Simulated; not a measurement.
Input (wB97X-V/def2-TZVP):

Input:
```yaml
crystal:
  periodic: [false, false, false]
  atoms:
    - {symbol: In, position_ang: [-0.00000000, -0.00000000, -0.27269741]}
    - {symbol: O, position_ang: [0.00000000, 0.00000000, 1.67027163]}
basis:
  gaussian:
    orbitals: def2-TZVP
hamiltonian:
  xc: {name: wB97X-V}
magnetization: {spin_polarized: true, initial_magnetization: 1}
relax: {f_tol: 0.003, max_steps: 100}
```

Output:

```
WARN dft: RAYON_NUM_THREADS=1 ignored (pool sized by the plan → 1); use --threads N
Functional definition: wB97X-V
integrals: 0.03 GiB planned
603 factors; their error is unknown
integrals: 0.06 GiB planned
155 factors; integrals over basis functions are off by at most 1.4e-5 eV
mean field: 0.36 GiB planned
mean field evaluation 1: about -7207.7408 eV, gradient 5.0e1 eV
mean field evaluation 2: about -7084.1574 eV, gradient 1.4e2 eV
mean field evaluation 4: about -7218.4868 eV, gradient 3.8e0 eV
mean field evaluation 8: about -7218.7125 eV, gradient 1.8e-1 eV
mean field evaluation 16: about -7218.7521 eV, gradient 1.6e-3 eV
mean field evaluation 32: about -7218.5910 eV, gradient 4.9e0 eV
mean field -7218.75211788 eV, -265.2842472861 hartree, gradient 1.7e-6 eV, S^2 0.768750; 1 other end points of the search recorded, 0 dependent functions left out
the calculation of the forces begins
reference -7218.75211605 eV, -265.2842472188 hartree; 15, 14 occupied and 66, 67 virtual orbitals, 603 factors
relax step   1: F+E_penalty+E_count = -7218.75211788 eV  Δ(F+E_penalty+E_count) = +0.000e0 eV  max|allowed force component| = 1.692e-1 eV/Å  Δτ_max = 0.0000 Å  (75 SCF iters, accepted)
these checks for a lower state are left out or cut short: starts, cluster_reference, orbital_swaps, neighbouring_geometries, increment
integrals: 0.03 GiB planned
603 factors; their error is unknown
integrals: 0.06 GiB planned
155 factors; integrals over basis functions are off by at most 1.4e-5 eV
mean field: 0.36 GiB planned
mean field -7218.75288612 eV, -265.2842755185 hartree, gradient 8.5e-6 eV, S^2 0.768743; 0 other end points of the search recorded, 0 dependent functions left out
the calculation of the forces begins
reference -7218.75288428 eV, -265.2842754510 hartree; 15, 14 occupied and 66, 67 virtual orbitals, 603 factors
relax step   2: F+E_penalty+E_count = -7218.75288612 eV  Δ(F+E_penalty+E_count) = -7.682e-4 eV  max|allowed force component| = 6.236e-2 eV/Å  Δτ_max = 0.0033 Å  (57 SCF iters, accepted)
these checks for a lower state are left out or cut short: starts, cluster_reference, orbital_swaps, neighbouring_geometries, increment
integrals: 0.03 GiB planned
603 factors; their error is unknown
integrals: 0.06 GiB planned
155 factors; integrals over basis functions are off by at most 1.4e-5 eV
mean field: 0.36 GiB planned
mean field -7218.75300343 eV, -265.2842798296 hartree, gradient 7.0e-6 eV, S^2 0.768736; 0 other end points of the search recorded, 0 dependent functions left out
the calculation of the forces begins
reference -7218.75300159 eV, -265.2842797620 hartree; 15, 14 occupied and 66, 67 virtual orbitals, 603 factors
relax step   3: F+E_penalty+E_count = -7218.75300343 eV  Δ(F+E_penalty+E_count) = -1.173e-4 eV  max|allowed force component| = 1.011e-3 eV/Å  Δτ_max = 0.0019 Å  (58 SCF iters, accepted)
integrals: 0.03 GiB planned
603 factors; their error is unknown
integrals: 0.06 GiB planned
155 factors; integrals over basis functions are off by at most 1.4e-5 eV
mean field: 0.36 GiB planned
mean field evaluation 64: about -7218.7145 eV, gradient 1.1e-1 eV
mean field evaluation 96: about -7218.5540 eV, gradient 5.3e0 eV
mean field -7218.75300343 eV, -265.2842798296 hartree, gradient 7.0e-6 eV, S^2 0.768736; 2 other end points of the search recorded, 0 dependent functions left out
the calculation of the forces begins
reference -7218.75300159 eV, -265.2842797620 hartree; 15, 14 occupied and 66, 67 virtual orbitals, 603 factors
Total energy: -7218.75300159 eV, -265.2842797620 hartree
Atom 0 at    -0.000000    -0.000000    -0.267484 Å, force    -0.000000     0.000000    -0.001011 eV/Å
Atom 1 at     0.000000     0.000000     1.665058 Å, force     0.000000     0.000000     0.001011 eV/Å
Dipole moment:    -0.000000    -0.000000    -0.856263 e Å
```
